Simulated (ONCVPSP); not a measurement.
# Cutoff test, Fm (Z = 100), ONCV

| Item | Value |
| --- | --- |
| Element | Fm (Z = 100) |
| Generator | ONCVPSP 4.0.1 |
| Type | optimised norm-conserving Vanderbilt (ONCV) |
| Functional | LDA (Perdew-Wang 92) |
| Relativity | fully relativistic |
| Frozen core | [Xe] 4f14 5d10 |
| Valence charge | 22 |
| Reference configuration | 5f12 6s2 6p6 7s1.75 7p0.25 |
| Partial waves | 6s+7s: rc 2.15 bohr, ncon 5, nbas 8, qcut 6.4 1/bohr, 3 projectors, debl 3.8 Ha; 6p+7p: rc 3.00 bohr, ncon 4, nbas 7, qcut 4.8 1/bohr, 2 projectors; d scattering state at 0.22 Ha: rc 2.50 bohr, ncon 3, nbas 7, qcut 4.2 1/bohr, 2 projectors, debl 3.6 Ha; 5f: rc 1.00 bohr, ncon 4, nbas 8, qcut 11.4 1/bohr, 1 projector |
| Local potential | polynomial inside 0.65 bohr (lpopt 5, dvloc0 0 Ha) |
| Core correction | none |

Open shells are filled in proportion to 2j + 1.

In the d channel the program set the typed energies aside and used 0.050, 3.650 Ha (j = l + 1/2; the other j can differ).

Q: For each optimised wave give the share of its norm inside rc, the residual kinetic energy above qcut (Ha) and the cutoffs (Ha) for errors of 10, 1, 0.1 and 0.01 mHa per electron.

A:

```csv
wave,norm inside rc,residual KE,10 mHa,1 mHa,0.1 mHa,0.01 mHa
6s,0.973,8.9e-06,12.1,15.5,18.1,20.7
7s,0.078,4.6e-06,9.2,13.7,17.0,19.8
s projector 3,0.131,4.3e-04,14.8,19.2,34.3,61.3
6p j=3/2,0.969,2.6e-08,4.8,6.4,7.9,9.0
7p j=3/2,0.039,3.8e-08,2.6,4.4,5.9,7.0
6p j=1/2,0.994,4.9e-07,6.2,7.9,9.2,10.4
7p j=1/2,0.106,1.5e-07,4.2,6.4,8.2,9.5
d projector 1 j=5/2,0.533,8.9e-06,4.6,6.3,7.6,9.3
d projector 2 j=5/2,0.169,1.1e-04,6.8,7.7,9.5,32.7
d projector 1 j=3/2,0.579,3.2e-05,5.0,6.7,8.3,12.1
d projector 2 j=3/2,0.177,1.7e-04,7.1,8.3,9.9,23.9
5f j=7/2,0.477,6.7e-03,62.4,169.1,267.0,345.7
5f j=5/2,0.509,8.2e-03,63.7,212.4,269.9,351.3
```

The occupied waves need 212 Ha and 270 Ha for 1 and 0.1 mHa. Note: ghosts flagged at negative energy: s at -1213.8 eV, p3/2 at -675.8 eV, d5/2 at -264.1 eV, p1/2 at -408.7 eV, d3/2 at -241.5 eV; GHOST(+) flagged for p3/2 at 46.0 eV, s at 82.3 eV, p1/2 at 286.2 eV. A true bound ghost makes a file unfit for plane-wave use. 2 of 4 tests not solved or not reliable.

Cost: the ONCVPSP run behind this took 17 s (wall time) on one thread (processor not recorded).
